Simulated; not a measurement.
Reactions of B2H6Si, SMILES `BB[SiH3]`.

Calculated with an electronic-structure code (gas phase, PBE0-D4/def2-TZVP geometries, no zero-point term in ΔE). CCSD(T)/CBS is the MP2 limit (def2-TZVPP, def2-QZVPP) plus CCSD(T) − MP2 in def2-TZVPP, frozen cores. This one scheme is used for every species. Functionals use def2-TZVPP. For As, Br, Ge, Se outer-core shells are correlated without core-valence functions, which leaves a few kJ/mol of doubt a bond. Scalar relativity is left out up to krypton. One conformer a species, not always the lowest.

```
                                                                           reaction  B2PLYP (kJ/mol)
                                  `BB[SiH3]` + `FB[AsH2]` → `FBB[SiH3]` + `B[AsH2]`               15
                                             `BB[SiH3]` + CH₃SH → `CSB[SiH3]` + BH₃             -100
                                                   `BB[SiH3]` + HBr → `BBBr` + SiH₄              -94
`BB[SiH3]` + `[CH3][AlH][O][SiH2][SiH3]` → `[SiH3]B[SiH2][SiH3]` + `B[O][AlH][CH3]`              -28
                                            `BB[SiH3]` + `OCO` → `OCOB[SiH3]` + BH₃             -118
                      `BB[SiH3]` + `N[SiH2]O[SiH3]` → `[SiH3]N[SiH2]O[SiH3]` + `BB`              -57
                          `BB[SiH3]` + `[AlH2][O]C=S` → `BB[O][AlH2]` + `[SiH3]C=S`             -141
           `BB[SiH3]` + `[Cl][GeH2][SiH2]Br` → `B[SiH2]Br` + `[SiH3][BH][GeH2][Cl]`               49
                        `BB[SiH3]` + `[SiH3]NB[SeH]` → `BBB[SeH]` + `[SiH3]N[SiH3]`               47
                              `BB[SiH3]` + `C=C(C)NC=N` → `BNC(=C)C` + `N=CB[SiH3]`             -136
```

**Question.** Give the CCSD(T)/CBS values in the same order. (Estimate.)

**Answer.** Computed: 13, -103, -93, -28, -119, -59, -147, 43, 45, -141 kJ/mol.

Largest T1 diagnostic: 0.018, for `[AlH2][O]C=S`.

Wall-clock times of runs on species here (2 to 14 atoms): PBE0-D4/def2-TZVPP single point (30 runs), 0.35 to 13 s each on 2 to 4 threads, plus one NVIDIA H100 GPU for one of the runs; PBE0-D4/def2-TZVP vibrational analysis (23 runs), 3.5 s to 6.1 min each on 2 to 4 threads. They ran on various AMD EPYC, Arm Neoverse and Intel Xeon processors (where recorded). Some hosts and some GPUs were shared, and the program was a development build.
